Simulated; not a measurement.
The copernicium ion Cn0.5+, 111.5 electrons, occupied as [Hg] 5f14 6p(up 3, down 2.5) 6d10 7s2 (fractional occupations, a model configuration). Calculated with a radial shooting solver on a logarithmic mesh with Libxc functionals: scalar-relativistic Kohn-Sham, LDA (Slater exchange, Perdew-Wang correlation), spin-polarised, spherical densities, finite nucleus; Fermi nuclear charge, rms radius 6.07 fm (estimated from 0.836 A^(1/3) + 0.57 fm).

Normalised radial functions P(r) = r R(r), r in bohr:

r	6p up
0.0009719	0.0059
0.001546	0.0119
0.002458	0.0237
0.00391	0.0459
0.006219	0.0853
0.00989	0.1465
0.01573	0.2162
0.02502	0.2324
0.03979	0.0809
0.06328	-0.2299
0.1006	-0.2569
0.1601	0.2957
0.2546	0.2323
0.4049	-0.6069
0.6439	0.1453
1.024	1.1226
1.629	0.6240
2.59	0.1022
4.12	0.0041
6.552	0.0000

6p up: eigenvalue -67.901 eV, 4 radial nodes at r = 0.0453, 0.128, 0.287, 0.614 bohr, <r> = 1.16 bohr, 90 % of the charge inside 1.65 bohr.

The run behind this took 0.37 s of wall time on one thread (processor not recorded).
